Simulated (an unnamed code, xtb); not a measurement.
One start, two levels: B2F4, start arrangement: trans-bent.

```xyz
6

B     -0.2596    -0.5502    -0.5792
B      0.2596     0.5502     0.5792
F     -1.3887    -1.2594    -0.1151
F      0.6464    -1.6287    -0.6764
F     -0.6464     1.6287     0.6764
F      1.3887     1.2594     0.1151
```
Charge 0, spin multiplicity 1.

With GFN2-xTB as run in xtb 6.7.1 the first stationary point (first-order saddle, 24i cm⁻¹; D2h) lies 62.6 kcal/mol below the start; after following the imaginary mode down by a further 0.62 kcal/mol, the network of the start is kept, and the end is three-dimensional, 5 bonds (2 B with 3 neighbours, 4 F with 1 neighbour), SMILES FB(F)B(F)F; point group D2d.

Question: What does PBE-D3(BJ)/def2-TZVP, restricted (unnamed code) give from the same start?

Answer: The same connectivity: the first stationary point (very flat minimum (lowest mode 2 cm⁻¹; its symmetry is not resolved)) lies 84.4 kcal/mol below the start; the network of the start is kept, and the end is planar, 5 bonds (2 B with 3 neighbours, 4 F with 1 neighbour), SMILES FB(F)B(F)F; point group D2h.
Bonds (Å): B1–B2 1.730, B1–F3 1.329, B1–F4 1.329, B2–F5 1.329, B2–F6 1.329; angles (°): B2–B1–F3 121.4, B2–B1–F4 121.4, F3–B1–F4 117.2, B1–B2–F5 121.4, B1–B2–F6 121.4, F5–B2–F6 117.2.  Bonds are judged by distance (1.2 times the sum of covalent radii, 1.32 for bridging hydrogen, 1.5 where pieces are held stiffly; atoms across a flat four-ring of two O, N, S or halogen bridges, and doubly bridged s-block atoms, are not joined).
